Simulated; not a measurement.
Geometry (Å), basis def2-TZVPD:
```xyz
3

Al     1.02648     0.33286     0.30981
I     -0.27462     1.66521    -1.37820
I      0.02284    -1.74686     1.30221
```

Output of a run of the program:

```
WARN dft: RAYON_NUM_THREADS=1 ignored (pool sized by the plan → 1); use --threads N
Functional definition: BHLYP
integrals: 0.09 GiB planned
1298 factors; their error is unknown
mean field: 0.79 GiB planned
mean field evaluation 1: about -22787.8533 eV, gradient 2.4e1 eV
mean field evaluation 2: about -22787.0378 eV, gradient 3.2e1 eV
mean field evaluation 4: about -22789.8586 eV, gradient 9.0e-1 eV
mean field evaluation 8: about -22789.8625 eV, gradient 1.8e-2 eV
mean field evaluation 16: about -22790.8254 eV, gradient 6.9e-4 eV
mean field -22790.82542568 eV, -837.5473862174 hartree, gradient 1.0e-5 eV, S^2 0.000000; 0 other end points of the search recorded, 0 dependent functions left out
reference -22790.82557536 eV, -837.5473917180 hartree; 31, 31 occupied and 130, 130 virtual orbitals, 1298 factors
Total energy: -22790.82557536 eV, -837.5473917180 hartree
```

Q: Write an input that produces this run.

A: One answer among several that fit: 
Input:
```yaml
crystal:
  periodic: [false, false, false]
  atoms:
    - {symbol: Al, position_ang: [1.02648321, 0.33286195, 0.30980769]}
    - {symbol: I, position_ang: [-0.27461804, 1.66521205, -1.37820297]}
    - {symbol: I, position_ang: [0.02283913, -1.74685743, 1.30221241]}
basis:
  gaussian:
    orbitals: def2-TZVPD
hamiltonian:
  xc: {name: BHLYP}
total_charge: 1
```
